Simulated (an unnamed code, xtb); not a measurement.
Relative energy of two isomers of C2H3BrFSi

Structure a: `C=[C][Si@H](F)Br`, a doublet. Structure b: `C=C[Si](F)Br`, a doublet. Both are isolated molecules in the gas phase, relaxed with PBE0-D3(BJ)/def2-SVP; the shapes shown needn't be the lowest conformers.

a (Å):

```xyz
8

C    -0.6725   -0.7648    3.5346
C    -0.6638   -0.4458    2.2634
Br    2.1652   -1.0708    0.6721
F    -0.7355   -1.0732   -0.4603
Si    0.1075   -0.2398    0.6393
H    -1.5714   -0.6660    4.1608
H     0.2281   -1.1523    4.0385
H     0.1607    1.1733    0.2080
```

b (Å):

```xyz
8

C     0.2612    2.9903    0.3515
C     0.5043    1.6756    0.2721
Br   -2.7737    1.1334    0.8153
F    -0.5846   -0.8923   -0.2190
Si   -0.6846    0.3591    0.8164
H    -0.7058    3.3794    0.6887
H     1.0163    3.7316    0.0689
H     1.4906    1.3291   -0.0642
```

Q: Estimate E(b) − E(a) at the level CCSD(T)/def2-SVP.

A: Calculated at CCSD(T)/def2-SVP: E(b) − E(a) = −53.8 kJ/mol, so structure b lies lower.

How the difference moves with the method:

```json
{"level": "GFN2-xTB", "geometry": "GFN2-xTB", "E(b) − E(a) (kJ/mol)": "−37.8", "departure from the last row (kJ/mol)": "+16.1", "job, with rough time for the two": "optimisation"}
{"level": "HF/STO-3G", "geometry": "GFN2-xTB", "E(b) − E(a) (kJ/mol)": "−43.0", "departure from the last row (kJ/mol)": "+10.8", "job, with rough time for the two": "single point, 0.88 s"}
{"level": "r2SCAN-D4/def2-SVP", "geometry": "GFN2-xTB", "E(b) − E(a) (kJ/mol)": "−55.2", "departure from the last row (kJ/mol)": "−1.4", "job, with rough time for the two": "single point, 9.3 s"}
{"level": "PBE0-D3(BJ)/def2-SVP", "geometry": "PBE0-D3(BJ)/def2-SVP", "E(b) − E(a) (kJ/mol)": "−61.5", "departure from the last row (kJ/mol)": "−7.7", "job, with rough time for the two": "optimisation, 2.2 min"}
{"level": "HF/def2-SVP", "geometry": "PBE0-D3(BJ)/def2-SVP", "E(b) − E(a) (kJ/mol)": "−21.5", "departure from the last row (kJ/mol)": "+32.3", "job, with rough time for the two": "part of the CCSD(T) run"}
{"level": "MP2/def2-SVP", "geometry": "PBE0-D3(BJ)/def2-SVP", "E(b) − E(a) (kJ/mol)": "−73.3", "departure from the last row (kJ/mol)": "−19.5", "job, with rough time for the two": "part of the CCSD(T) run"}
{"level": "CCSD(T)/def2-SVP", "geometry": "PBE0-D3(BJ)/def2-SVP", "E(b) − E(a) (kJ/mol)": "−53.8", "departure from the last row (kJ/mol)": "", "job, with rough time for the two": "single point, 1.8 min"}
```

As drawn, b has 1 C–H in place of 1 Si–H.

None of the levels shown reverses the order. The largest departure from CCSD(T)/def2-SVP is that of HF/def2-SVP, 32.3 kJ/mol. MP2 in a larger basis moves the difference by +0.9 kJ/mol, a step that isn't added because spin contamination makes open-shell MP2 unreliable in this search.

With harmonic frequencies from PBE0-D3(BJ)/def2-SVP (ideal gas, rigid rotor, one conformer each, 1000 K, 1 atm): the zero-point term adds +11.7 kJ/mol; ΔH is −46.5 and ΔG −31.8 kJ/mol.

Open shells are spin-unrestricted, with notable spin contamination under HF/STO-3G, HF/def2-SVP, MP2/def2-SVP, CCSD(T)/def2-SVP. The correlated steps freeze 17 core orbitals; the filled d shell of Br is correlated, in a basis made for valence electrons. Programs: unnamed code, xtb 6.7.1; the last row on 2 threads of Arm Neoverse V2 on a shared host.
